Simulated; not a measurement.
Reaction: H2SiO (SMILES O=[SiH2]) → H2SiO+ (parent SMILES O=[SiH2], doublet) + e-
Each species at its own B3LYP-D3(BJ)/def2-TZVP minimum.

Total energies in hartree. Open shells are spin-unrestricted; no spin-orbit coupling. Cores are frozen in correlated methods. No relativity. The T1 diagnostic of H2OSi (O=[SiH2], singlet) reaches 0.025 in the sets run. The spin of H2OSi+ (parent SMILES O=[SiH2], doublet) was assumed, and the state is the lowest solution found for it.

```csv
species,HF/cc-pV(T+d)Z,CCSD(T)/cc-pV(T+d)Z,HF/cc-pV(Q+d)Z,CCSD(T)/cc-pV(Q+d)Z,CCSDT(Q)/cc-pV(T+d)Z
1: H2SiO (SMILES O=[SiH2]),-364.98686,-365.37464,-364.99721,-365.41049,-365.37630
"2: H2SiO+ (parent SMILES O=[SiH2], doublet)",-364.66987,-364.98938,-364.67950,-365.02075,-364.99115
```

Q: Work out the adiabatic ionisation energy (0 K, harmonic B3LYP-D3(BJ) zero-point energies) in eV: take Hartree-Fock from cc-pV(Q+d)Z, extrapolate the CCSD(T) correlation energy as X^-3 (X = 3, 4), and add CCSDT(Q) - CCSD(T) in cc-pV(T+d)Z. The further terms named in the bracket sum to -0.00131 hartree. 1 hartree = 27.211 eV.

A: 
Species 1: correlation (64·(-0.41328) - 27·(-0.38778))/37 = -0.43189; step -0.00166; E1 = -364.99721 + (-0.43189) + (-0.00166) = -365.43076
Species 2: correlation (64·(-0.34125) - 27·(-0.31951))/37 = -0.35711; step -0.00177; E2 = -364.67950 + (-0.35711) + (-0.00177) = -365.03838
-1·E1 +1·E2 -0.00131 = 0.39107 hartree = 10.64 eV.
